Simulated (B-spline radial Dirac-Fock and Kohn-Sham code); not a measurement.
## Po²⁺ 4f5/2: cross section and angular parameters

System: polonium as Po²⁺, [Xe] 4f14 5d10 6s2 6p2; threshold 214.6 eV (orbital energy of the model). Method: Dirac-Hartree-Slater photoionisation with a Latter tail; cross sections with all multipoles, angular parameters from the dipole term and its interference with E2. Computed with a radial finite-basis atomic code.

Input of the calculation (task.json; shells as n, l, electrons):

```json
{"items": [{
  "Z": 84,
  "q": 2,
  "cfg": [[1, 0, 2], [2, 0, 2], [2, 1, 6], [3, 0, 2], [3, 1, 6], [3, 2, 10], [4, 0, 2], [4, 1, 6], [4, 2, 10], [4, 3, 14], [5, 0, 2], [5, 1, 6], [5, 2, 10], [6, 0, 2], [6, 1, 2]],
  "A": 209,
  "rrms": 5.5628,
  "do": "xps",
  "hv": [55.2, 76.7, 80, 108.0, 125.0, 150.0, 172.0, 200, 279.0, 306.0, 400, 449.0, 549.0, 1000, 1010.0, 1253.6, 1330.0, 1486.9, 1650.0, 2830.0, 2984.4, 3030.0, 3570.0, 3700.0, 4090.0, 9230.0, 9251.7, 11400.0]
}]}
```

Launch: `python xray2_run.py task.json out`

For linearly polarised light dσ/dΩ = σ/(4π) [1 + β P₂(cos θ) + (δ + γ cos²θ) sin θ cos φ], with θ from the polarisation vector and φ the angle between the beam and the projection of the electron momentum on the plane normal to the polarisation.

```tsv
hν (eV)	σ (kb)	β	γ	δ
279	745	0.973	0.015	0.005
306	1230	0.555	0.001	0.006
400	1990	0.299	-0.014	0.010
449	1940	0.344	-0.017	0.013
549	1590	0.476	-0.019	0.019
1000	478	0.861	0.027	0.046
1010	466	0.866	0.029	0.046
1253.6	263	0.958	0.082	0.060
1330	223	0.978	0.101	0.064
1486.9	162	1.010	0.142	0.072
1650	119	1.034	0.188	0.080
2830	21.0	1.063	0.524	0.133
2984.4	17.5	1.058	0.565	0.139
3030	16.6	1.057	0.577	0.141
3570	?	?	?	?
3700	8.19	1.029	0.741	0.169
4090	5.69	1.010	0.827	0.185
9230	0.240	0.783	1.542	0.383
9251.7	0.237	0.782	1.544	0.384
11400	0.0996	0.716	1.715	0.460
```

**Question.** Give the values at 3570 eV.

**Answer.** σ = 9.31 kb, β = 1.035, γ = 0.711, δ = 0.164.
